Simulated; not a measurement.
A set of 12 reactions (ligand exchange), with CCSD(T)/CBS values in kJ/mol:

```json
{"reaction": "`O=CSB[SiH3]` + `CO[SiH](O)F` → `CO[SiH](F)O[SiH3]` + `BSC=O`", "ΔE": "-121.7"}
{"reaction": "`[SiH3][O][Al]([Cl])[Cl]` + `[OH][Mg][F]` → `[F][Mg][O][SiH3]` + `[OH][Al]([Cl])[Cl]`", "ΔE": "-14.3"}
{"reaction": "`N[SiH2][InH2]` + HI → `N[SiH2]I` + `[InH3]`", "ΔE": "-77.3"}
{"reaction": "`C[Si]F` + `CNC` → `CN(C)[Si]F` + CH₄", "ΔE": "-144.0"}
{"reaction": "`[SiH3][SiH]1OC[SiH2]1` + `O[Si](F)(Cl)O[SiH3]` → `F[Si](Cl)(O[SiH3])O[SiH3]` + `C1O[SiH2][SiH2]1`", "ΔE": "-104.7"}
{"reaction": "`NB(F)Cl` + H₂Te → `NB(F)[TeH]` + HCl", "ΔE": "42.1"}
{"reaction": "`FB[Si](Cl)(Cl)Cl` + CH₃NH₂ → `CN[Si](Cl)(Cl)Cl` + `BF`", "ΔE": "-99.6"}
{"reaction": "`FB[Si](Cl)(Cl)Cl` + HCl → `Cl[Si](Cl)(Cl)Cl` + `BF`", "ΔE": "-113.5"}
{"reaction": "`SCOBCl` + HBr → `ClBBr` + `OCS`", "ΔE": "67.1"}
{"reaction": "`C[SiH2][SnH2][F]` + `CN[SiH3]` → `C[SiH2]N(C)[SiH3]` + `[F][SnH3]`", "ΔE": "-27.4"}
{"reaction": "`C/[C]([GaH2])=C\\[S][AlH2]` + CH₃OH → `C[O][GaH2]` + `C/C=C\\[S][AlH2]`", "ΔE": "-66.2"}
{"reaction": "`[F][GeH2][SiH2]Cl` + H₂S → `[F][GeH2][SH]` + `[SiH3]Cl`", "ΔE": "-46.8"}
```

Gas-phase electronic energies from the program, PBE0-D4/def2-TZVP geometries. CCSD(T)/CBS adds triple-zeta CCSD(T) − MP2 to the extrapolated MP2 energy (def2 sets, frozen cores). This one scheme is used for every species. Double bonds are as drawn, so ΔE can hold a change between cis and trans. Functionals use def2-TZVPP. B3LYP here is the variant with VWN-RPA as its local correlation; programs differ in this. def2 core potentials past Kr. For Br, Ga, Ge, I, In, Mg, Sn, Te outer-core shells are correlated without core-valence functions, which leaves a few kJ/mol of doubt a bond. Scalar relativity is left out up to krypton. Each species was taken in one conformer, which may not be the lowest.

(1) Give the mean, mean absolute and largest difference (level minus CCSD(T)/CBS, kJ/mol) for: PBE-D4, PBE0-D4, B3LYP-D4, ωB97X-V, ωB97M-V, PBE, r2SCAN, PBE0, MP2/def2-TZVPP, SCS-MP2/def2-TZVPP, CCSD/def2-TZVPP, CCSD(T)/def2-TZVPP, SCS-MP2/def2-QZVPP, HF/CBS(def2). (Estimate.)

The largest T1 diagnostic in the set is 0.018, for `BSC=O` (customary mark 0.02).

CCSD(T)/CBS is a level of theory with its own doubt, and the functionals carry their triple-zeta basis error, so these figures describe this set and don't rank the functionals.

Answers

(1) The program gave:
```tsv
level	mean	mean absolute	largest
PBE-D4	9.6	10.2	28.7
PBE0-D4	6.1	6.4	18.7
B3LYP-D4	2.0	3.2	8.0
ωB97X-V	1.1	3.3	-9.7
ωB97M-V	-0.6	3.5	8.6
PBE	10.3	12.4	28.9
r2SCAN	1.5	5.0	-12.2
PBE0	6.7	8.1	18.9
MP2/def2-TZVPP	-5.2	5.6	-9.6
SCS-MP2/def2-TZVPP	-5.0	6.4	-12.2
CCSD/def2-TZVPP	0.2	3.8	6.2
CCSD(T)/def2-TZVPP	0.5	2.8	-6.7
SCS-MP2/def2-QZVPP	-5.5	6.2	-13.2
HF/CBS(def2)	-7.3	14.6	-34.3
```

Wall-clock times of runs on species here (2 to 16 atoms): PBE-D4/def2-TZVPP single point (45 runs), 0.2 to 12 s each on 2 to 8 threads, plus one NVIDIA H100 GPU for 5 of the runs; B97M-V/def2-TZVPP single point (38 runs), 0.55 to 18 s each on 2 to 8 threads, plus one NVIDIA H100 GPU for 2 of the runs; MP2/def2-QZVPP single point (33 runs), 2.7 to 44 s each on 2 to 8 threads, plus one NVIDIA H100 GPU for 5 of the runs; PBE0-D4/def2-TZVP vibrational analysis (38 runs), 1.5 s to 3.1 min each on 2 to 8 threads, plus one NVIDIA H100 GPU for 3 of the runs. They ran on various AMD EPYC, Arm Neoverse and Intel Xeon processors (where recorded). Some hosts and some GPUs were shared, so the times are rough. The program was a development build.
